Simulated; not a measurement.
Species: C30H21BN2 with the pieces (SMILES) c1ccc(N2c3ccccc3B3c4ccccc4N(c4ccccc4)c4cccc2c43)cc1 (charge 0, multiplicity 1).

Computed with B3LYP-D3(BJ)/def2-SVP. No frequencies were computed at this level.

Input:
```yaml
crystal:
  periodic: [false, false, false]
  atoms:
    - { symbol: C, position_ang: [-5.68749, 2.958611, 0.2946] }
    - { symbol: C, position_ang: [-5.208841, 2.356943, 1.447047] }
    - { symbol: C, position_ang: [-4.120674, 1.505223, 1.385152] }
    - { symbol: C, position_ang: [-3.509519, 1.252744, 0.162902] }
    - { symbol: C, position_ang: [-3.98781, 1.85683, -0.99192] }
    - { symbol: C, position_ang: [-5.076365, 2.708621, -0.922641] }
    - { symbol: N, position_ang: [-2.384245, 0.379138, 0.088629] }
    - { symbol: C, position_ang: [-2.616557, -0.980209, -0.019541] }
    - { symbol: C, position_ang: [-3.940222, -1.443465, 0.005948] }
    - { symbol: C, position_ang: [-4.215226, -2.790786, -0.018593] }
    - { symbol: C, position_ang: [-3.176617, -3.712953, -0.048517] }
    - { symbol: C, position_ang: [-1.877832, -3.261792, -0.113756] }
    - { symbol: C, position_ang: [-1.55043, -1.900278, -0.144677] }
    - { symbol: B, position_ang: [-0.121128, -1.335591, -0.284857] }
    - { symbol: C, position_ang: [1.193638, -2.033428, -0.692135] }
    - { symbol: C, position_ang: [1.282467, -3.301679, -1.279946] }
    - { symbol: C, position_ang: [2.485609, -3.905254, -1.567663] }
    - { symbol: C, position_ang: [3.66796, -3.243308, -1.261293] }
    - { symbol: C, position_ang: [3.630328, -1.974502, -0.731937] }
    - { symbol: C, position_ang: [2.40626, -1.339803, -0.474767] }
    - { symbol: N, position_ang: [2.415811, -0.033959, -0.018559] }
    - { symbol: C, position_ang: [3.676548, 0.586668, 0.226999] }
    - { symbol: C, position_ang: [4.368978, 1.200703, -0.809641] }
    - { symbol: C, position_ang: [5.588596, 1.803616, -0.559777] }
    - { symbol: C, position_ang: [6.11815, 1.797485, 0.720373] }
    - { symbol: C, position_ang: [5.426482, 1.187474, 1.753395] }
    - { symbol: C, position_ang: [4.206166, 0.58167, 1.51028] }
    - { symbol: C, position_ang: [1.285635, 0.739371, 0.150408] }
    - { symbol: C, position_ang: [1.400788, 2.098504, 0.447084] }
    - { symbol: C, position_ang: [0.259812, 2.860661, 0.603595] }
    - { symbol: C, position_ang: [-1.00043, 2.309062, 0.482225] }
    - { symbol: C, position_ang: [-1.132257, 0.947719, 0.203131] }
    - { symbol: C, position_ang: [0.013078, 0.142911, 0.02829] }
    - { symbol: H, position_ang: [-6.537104, 3.622917, 0.345887] }
    - { symbol: H, position_ang: [-5.683979, 2.551925, 2.396992] }
    - { symbol: H, position_ang: [-3.737954, 1.029648, 2.276147] }
    - { symbol: H, position_ang: [-3.502171, 1.654008, -1.934908] }
    - { symbol: H, position_ang: [-5.448211, 3.177509, -1.821476] }
    - { symbol: H, position_ang: [-4.758369, -0.740625, 0.057986] }
    - { symbol: H, position_ang: [-5.241924, -3.126853, 0.005089] }
    - { symbol: H, position_ang: [-3.389889, -4.771671, -0.026593] }
    - { symbol: H, position_ang: [-1.075849, -3.983274, -0.117763] }
    - { symbol: H, position_ang: [0.368578, -3.813591, -1.537801] }
    - { symbol: H, position_ang: [2.513925, -4.885188, -2.02128] }
    - { symbol: H, position_ang: [4.621554, -3.71316, -1.455006] }
    - { symbol: H, position_ang: [4.558671, -1.462733, -0.526187] }
    - { symbol: H, position_ang: [3.94532, 1.198339, -1.803138] }
    - { symbol: H, position_ang: [6.126706, 2.279698, -1.365977] }
    - { symbol: H, position_ang: [7.070389, 2.268806, 0.912462] }
    - { symbol: H, position_ang: [5.837971, 1.182614, 2.751739] }
    - { symbol: H, position_ang: [3.656619, 0.103166, 2.307302] }
    - { symbol: H, position_ang: [2.36908, 2.563891, 0.545443] }
    - { symbol: H, position_ang: [0.355415, 3.913608, 0.826384] }
    - { symbol: H, position_ang: [-1.869745, 2.934021, 0.61476] }
basis:
  gaussian: { orbitals: def2-svp }
hamiltonian:
  xc: b3lyp
  dispersion: d3bj
relax:
  max_steps: 150
  f_tol: 0.02
scf:
  lower_state_search: light
```

Output:

```
Functional definition: B3LYP
6690 factors; integrals over basis functions are off by at most 3.7e-4 eV
mean field evaluation 1: about -35052.6905 eV, gradient 1.1e2 eV
mean field evaluation 2: about -35050.0803 eV, gradient 1.2e2 eV
mean field evaluation 4: about -35084.0820 eV, gradient 1.1e1 eV
mean field evaluation 8: about -35084.6355 eV, gradient 4.3e-1 eV
mean field evaluation 16: about -35084.6361 eV, gradient 2.2e-4 eV
mean field -35084.63605100 eV, -1289.3365936537 hartree, gradient 3.9e-5 eV, S^2 0.000000; 0 other end points of the search recorded, 0 dependent functions left out
reference -35084.63661261 eV, -1289.3366142927 hartree; 110, 110 occupied and 457, 457 virtual orbitals, 6690 factors
relax step   1: F+E_penalty+E_count = -35088.71823962 eV  Δ(F+E_penalty+E_count) = +0.000e0 eV  max|allowed force component| = 4.675e-1 eV/Å  Δτ_max = 0.0000 Å  (33 SCF iters, accepted)
these checks for a lower state are left out or cut short: starts, cluster_reference, orbital_swaps, neighbouring_geometries, increment
6690 factors; integrals over basis functions are off by at most 4.4e-4 eV
mean field -35084.86124872 eV, -1289.3448695173 hartree, gradient 2.2e-5 eV, S^2 0.000000; 0 other end points of the search recorded, 0 dependent functions left out
reference -35084.86181674 eV, -1289.3448903918 hartree; 110, 110 occupied and 457, 457 virtual orbitals, 6690 factors
relax step   2: F+E_penalty+E_count = -35088.91665389 eV  Δ(F+E_penalty+E_count) = -1.984e-1 eV  max|allowed force component| = 1.780e-1 eV/Å  Δτ_max = 0.0926 Å  (34 SCF iters, accepted)
these checks for a lower state are left out or cut short: starts, cluster_reference, orbital_swaps, neighbouring_geometries, increment
6690 factors; integrals over basis functions are off by at most 3.7e-4 eV
mean field evaluation 32: about -35084.8893 eV, gradient 2.0e-5 eV
mean field -35084.88927941 eV, -1289.3458996263 hartree, gradient 1.9e-5 eV, S^2 0.000000; 0 other end points of the search recorded, 0 dependent functions left out
reference -35084.88984933 eV, -1289.3459205703 hartree; 110, 110 occupied and 457, 457 virtual orbitals, 6690 factors
relax step   3: F+E_penalty+E_count = -35088.93129223 eV  Δ(F+E_penalty+E_count) = -1.464e-2 eV  max|allowed force component| = 7.039e-2 eV/Å  Δτ_max = 0.0657 Å  (34 SCF iters, accepted)
these checks for a lower state are left out or cut short: starts, cluster_reference, orbital_swaps, neighbouring_geometries, increment
6690 factors; integrals over basis functions are off by at most 3.7e-4 eV
mean field -35084.89076352 eV, -1289.3459541662 hartree, gradient 1.9e-5 eV, S^2 0.000000; 0 other end points of the search recorded, 0 dependent functions left out
reference -35084.89133303 eV, -1289.3459750954 hartree; 110, 110 occupied and 457, 457 virtual orbitals, 6690 factors
relax step   4: F+E_penalty+E_count = -35088.93417884 eV  Δ(F+E_penalty+E_count) = -2.887e-3 eV  max|allowed force component| = 2.093e-2 eV/Å  Δτ_max = 0.0259 Å  (34 SCF iters, accepted)
these checks for a lower state are left out or cut short: starts, cluster_reference, orbital_swaps, neighbouring_geometries, increment
6690 factors; integrals over basis functions are off by at most 3.7e-4 eV
mean field -35084.89080609 eV, -1289.3459557308 hartree, gradient 1.9e-5 eV, S^2 0.000000; 0 other end points of the search recorded, 0 dependent functions left out
reference -35084.89137578 eV, -1289.3459766664 hartree; 110, 110 occupied and 457, 457 virtual orbitals, 6690 factors
relax step   5: F+E_penalty+E_count = -35088.93485048 eV  Δ(F+E_penalty+E_count) = -6.716e-4 eV  max|allowed force component| = 1.371e-2 eV/Å  Δτ_max = 0.0180 Å  (34 SCF iters, accepted)
6690 factors; integrals over basis functions are off by at most 3.7e-4 eV
mean field evaluation 64: about -35084.8908 eV, gradient 5.3e-4 eV
mean field -35084.89080609 eV, -1289.3459557308 hartree, gradient 1.9e-5 eV, S^2 0.000000; 1 other end points of the search recorded, 0 dependent functions left out
reference -35084.89137578 eV, -1289.3459766664 hartree; 110, 110 occupied and 457, 457 virtual orbitals, 6690 factors
Total energy: -35088.93542017 eV, -1289.4945925564 hartree
Atom 0 at    -5.747594     2.979416     0.308005 Å, force     0.000702     0.001187     0.000391 eV/Å
Atom 1 at    -5.238298     2.391396     1.470229 Å, force     0.000558    -0.002902    -0.000640 eV/Å
Atom 2 at    -4.136540     1.536496     1.397067 Å, force     0.004935     0.003633     0.002950 eV/Å
Atom 3 at    -3.545492     1.269244     0.158546 Å, force    -0.005299    -0.008895    -0.002792 eV/Å
Atom 4 at    -4.052078     1.854321    -1.004599 Å, force     0.001128     0.003288     0.000326 eV/Å
Atom 5 at    -5.153402     2.710430    -0.928558 Å, force    -0.000760    -0.002376    -0.000190 eV/Å
Atom 6 at    -2.409257     0.395922     0.077585 Å, force    -0.001527     0.002176    -0.001175 eV/Å
Atom 7 at    -2.636909    -0.982303    -0.041157 Å, force    -0.008007     0.002468    -0.010930 eV/Å
Atom 8 at    -3.968348    -1.462544    -0.018866 Å, force     0.003584    -0.001187     0.008399 eV/Å
Atom 9 at    -4.224944    -2.825692    -0.050014 Å, force    -0.002038    -0.003782    -0.009319 eV/Å
Atom 10 at    -3.171144    -3.748908    -0.094580 Å, force     0.001040    -0.002613     0.000101 eV/Å
Atom 11 at    -1.867639    -3.275241    -0.156419 Å, force    -0.002798    -0.003245     0.007910 eV/Å
Atom 12 at    -1.551476    -1.896896    -0.169211 Å, force    -0.002857     0.002495    -0.002118 eV/Å
Atom 13 at    -0.119800    -1.320676    -0.281202 Å, force    -0.000104     0.005338     0.001383 eV/Å
Atom 14 at     1.194312    -2.040334    -0.667760 Å, force     0.002984     0.001038     0.002760 eV/Å
Atom 15 at     1.268574    -3.328806    -1.245924 Å, force     0.002831    -0.000284    -0.008839 eV/Å
Atom 16 at     2.472400    -3.954486    -1.540280 Å, force    -0.001446    -0.002144    -0.000953 eV/Å
Atom 17 at     3.670383    -3.288312    -1.247250 Å, force     0.001026    -0.007261     0.006829 eV/Å
Atom 18 at     3.653745    -2.006056    -0.717593 Å, force    -0.003329     0.002834    -0.008040 eV/Å
Atom 19 at     2.425020    -1.353696    -0.455855 Å, force     0.008156    -0.003333     0.010751 eV/Å
Atom 20 at     2.442678    -0.027591    -0.001383 Å, force     0.001585     0.001566     0.002565 eV/Å
Atom 21 at     3.714456     0.593842     0.236654 Å, force     0.003818    -0.010420    -0.001120 eV/Å
Atom 22 at     4.389583     1.230774    -0.808910 Å, force    -0.004161     0.005256    -0.001095 eV/Å
Atom 23 at     5.623969     1.838371    -0.569686 Å, force    -0.001171    -0.002760    -0.000586 eV/Å
Atom 24 at     6.181991     1.810897     0.712407 Å, force    -0.000421     0.001259     0.000063 eV/Å
Atom 25 at     5.503544     1.173719     1.755588 Å, force     0.000223    -0.002108    -0.000755 eV/Å
Atom 26 at     4.269287     0.563812     1.518502 Å, force    -0.000295     0.003216     0.001014 eV/Å
Atom 27 at     1.298174     0.757294     0.166412 Å, force     0.005548     0.004708    -0.013711 eV/Å
Atom 28 at     1.418053     2.126778     0.469524 Å, force    -0.002114     0.000903     0.004655 eV/Å
Atom 29 at     0.262267     2.890575     0.611151 Å, force     0.000063     0.001657     0.000619 eV/Å
Atom 30 at    -1.012234     2.345955     0.475793 Å, force     0.002541     0.002357    -0.003697 eV/Å
Atom 31 at    -1.141272     0.971973     0.197835 Å, force    -0.005633     0.000046     0.013600 eV/Å
Atom 32 at     0.014368     0.158409     0.032388 Å, force     0.000514     0.000295     0.000189 eV/Å
Atom 33 at    -6.609028     3.648687     0.366575 Å, force    -0.000078     0.000072    -0.000126 eV/Å
Atom 34 at    -5.700402     2.599645     2.437930 Å, force    -0.001170     0.000977     0.000657 eV/Å
Atom 35 at    -3.724670     1.068896     2.293355 Å, force     0.000350     0.002204    -0.001410 eV/Å
Atom 36 at    -3.574172     1.632543    -1.960560 Å, force     0.000153    -0.000052     0.000716 eV/Å
Atom 37 at    -5.548285     3.168782    -1.838138 Å, force    -0.002462    -0.000939    -0.000102 eV/Å
Atom 38 at    -4.801860    -0.765665     0.040832 Å, force    -0.000012     0.000895     0.001621 eV/Å
Atom 39 at    -5.260828    -3.173597    -0.021680 Å, force     0.000429     0.002307     0.000050 eV/Å
Atom 40 at    -3.372784    -4.822282    -0.081663 Å, force     0.001321     0.002211     0.000702 eV/Å
Atom 41 at    -1.050927    -3.996555    -0.169461 Å, force    -0.001836     0.000867    -0.007970 eV/Å
Atom 42 at     0.339912    -3.841685    -1.494964 Å, force     0.001556    -0.002792     0.007603 eV/Å
Atom 43 at     2.486504    -4.949006    -1.991602 Å, force    -0.000956     0.002567     0.000301 eV/Å
Atom 44 at     4.631192    -3.768302    -1.450596 Å, force    -0.000009     0.002118     0.000882 eV/Å
Atom 45 at     4.596453    -1.499252    -0.521616 Å, force     0.000202     0.001379    -0.001179 eV/Å
Atom 46 at     3.938028     1.242583    -1.802680 Å, force    -0.000087     0.001427     0.002263 eV/Å
Atom 47 at     6.151690     2.335464    -1.386852 Å, force     0.001312     0.000992    -0.000307 eV/Å
Atom 48 at     7.147304     2.287290     0.898528 Å, force     0.000111    -0.000007     0.000082 eV/Å
Atom 49 at     5.936289     1.151189     2.758374 Å, force     0.002316    -0.001311    -0.000418 eV/Å
Atom 50 at     3.724133     0.062001     2.320024 Å, force    -0.000063     0.000291    -0.000652 eV/Å
Atom 51 at     2.392882     2.595012     0.582298 Å, force    -0.000174    -0.002077     0.000172 eV/Å
Atom 52 at     0.358915     3.955875     0.836720 Å, force    -0.000107    -0.001712    -0.000328 eV/Å
Atom 53 at    -1.887026     2.980297     0.596636 Å, force    -0.000070    -0.001826    -0.001101 eV/Å
Dipole moment:     0.044709     0.492918     0.105121 e Å
```

Cost: about 25 core-minutes (a rough figure).
